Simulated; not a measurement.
Consider the hydrogen abstraction from the Si–H bond: `C#C[SiH](F)F` + `[OH]`• → `C#C[Si](F)F`• + H₂O.

Calculated with an electronic-structure code (gas phase, PBE0-D4/def2-TZVP geometries, no zero-point term in ΔE). CBS: MP2 limit from def2 TZ/QZ plus the TZ coupled-cluster correction, frozen cores. This one scheme is used for every species. DFT in def2-TZVPP. B3LYP here is the variant with VWN-RPA as its local correlation; programs differ in this. HSE06 is defined as in plane-wave codes. Open shells (•) are unrestricted, without spin–orbit coupling.

| level | ΔE (kJ/mol) | difference from CCSD(T)/CBS |
| --- | --- | --- |
| LDA (SPW92) | -154.5 | -60.4 |
| PBE-D4 | -119.2 | -25.1 |
| revPBE-D4 | -109.6 | -15.5 |
| BLYP-D4 | -103.2 | -9.1 |
| r2SCAN-D4 | -99.1 | -5.0 |
| B97M-V | -83.0 | 11.1 |
| PBE0-D4 | -98.5 | -4.4 |
| B3LYP-D4 | -90.5 | 3.6 |
| r2SCAN0-D4 | -85.7 | 8.4 |
| BHLYP-D4 | -63.6 | 30.5 |
| CAM-B3LYP-D4 | -89.1 | 5.0 |
| ωB97X-V | -82.6 | 11.5 |
| ωB97M-V | -84.6 | 9.5 |
| B2PLYP | -91.6 | 2.5 |
| PBE-QIDH | -92.5 | 1.6 |
| PBE | -120.0 | -25.9 |
| revPBE | -111.9 | -17.8 |
| BLYP | -104.9 | -10.8 |
| r2SCAN | -99.3 | -5.2 |
| PBE0 | -99.1 | -5.0 |
| B3LYP | -91.7 | 2.4 |
| r2SCANh | -93.9 | 0.2 |
| r2SCAN0 | -86.0 | 8.1 |
| HSE06 | -99.7 | -5.6 |
| BHLYP | -64.4 | 29.7 |
| CAM-B3LYP | -89.7 | 4.4 |
| LC-ωPBE | -98.7 | -4.6 |
| HF/def2-SVP | -7.7 | 86.4 |
| CCSD/def2-SVP | -63.8 | 30.3 |
| CCSD(T)/def2-SVP | -67.5 | 26.6 |
| HF/def2-TZVPP | -17.1 | 77.0 |
| MP2/def2-TZVPP | -107.8 | -13.7 |
| SCS-MP2/def2-TZVPP | -88.2 | 5.9 |
| CCSD/def2-TZVPP | -77.8 | 16.3 |
| CCSD(T)/def2-TZVPP | -84.9 | 9.2 |
| HF/def2-QZVPP | -18.8 | 75.3 |
| MP2/def2-QZVPP | -113.6 | -19.5 |
| HF/CBS(def2) | -19.1 | 75.0 |
| MP2/CBS(def2) | -116.9 | -22.8 |
| CCSD/CBS(def2) | -86.9 | 7.2 |
| CCSD(T)/CBS | -94.1 | 0 |

Task: What do rigid-rotor, harmonic-oscillator terms from PBE0-D4/def2-TZVP frequencies (298.15 K, 1 bar) make of the CCSD(T)/CBS value? (Estimate.)

Result: The calculation gave: ΔZPE = +9.2 kJ/mol, ΔH = -83.8 kJ/mol, ΔS = 10 J/(mol·K), ΔG = -86.7 kJ/mol. Open shells count their whole term as degenerate.

Largest T1 diagnostic among the species: 0.017.

At CCSD(T), def2-SVP lies +26.6 kJ/mol from the extrapolated value and def2-TZVPP +9.2 kJ/mol. From PBE to PBE0 (25 % exact exchange), in def2-TZVPP and without D4, ΔE moves by +20.9 kJ/mol. In def2-TZVPP, CCSD(T) changes the Hartree–Fock value by −67.8 kJ/mol (the triples alone add −7.2 kJ/mol) and MP2 changes it by −90.7 kJ/mol.

CCSD(T)/CBS has its own doubt, a few kJ/mol and more with outer-core shells, so smaller differences from it don't rank the levels.

Wall times of runs on species here (2 to 7 atoms): LC-wPBE/def2-TZVPP single point, 0.4 s on 2 threads; PBE-D4/def2-TZVPP single point (4 runs), 0.25 to 2.5 s each on 2 to 4 threads; CAM-B3LYP-D4/def2-TZVPP single point (4 runs), 0.25 to 3.4 s each on 2 to 4 threads; r2SCAN0-D4/def2-TZVPP single point (4 runs), 0.4 to 6 s each on 2 to 4 threads; wB97M-V/def2-TZVPP single point (4 runs), 0.55 to 11 s each on 2 to 4 threads; PBE0-D4/def2-TZVP vibrational analysis (4 runs), 0.8 to 67 s each on 2 to 4 threads. They ran on AMD EPYC 7R13 or Arm Neoverse V1 (where recorded). Some hosts were shared, and the program was a development build.
